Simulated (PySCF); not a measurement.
# Radial density of U⁶¹⁺ (uranium, charge +61)

BP86, [Ar] 3d10 4s2 4p1, 2P determinant. Calculation: PySCF 2.14, in an even-tempered Gaussian basis (18 s from 9.2 bohr⁻², ratio 2.5; 14 p from 12 bohr⁻², ratio 2.5; 7 d from 21 bohr⁻², ratio 2.5; 4 f from 56 bohr⁻², ratio 2.7; 4 g from 84 bohr⁻², ratio 2.7); scalar relativity by spin-free X2C-1e.

| r (bohr) | 4πr²ρ (e/bohr) | 4πr²(ρα − ρβ) |
| --- | --- | --- |
| 0.0112 | 129.3 | 0.2903 |
| 0.0189 | 114.8 | 0.7724 |
| 0.0317 | 160.2 | 1.0273 |
| 0.0534 | 160.1 | 0.0770 |
| 0.0898 | 133.9 | 1.3585 |
| 0.151 | 127.8 | 0.4440 |
| 0.254 | 29.57 | 3.7032 |
| 0.427 | 4.591 | 1.8036 |
| 0.719 | 0.01865 | 0.0046 |

Densities and radii are taken from the X2C orbitals without a picture-change correction, which distorts them close to the nucleus.

Spin-orbit coupling, absent here, splits the open shell strongly.
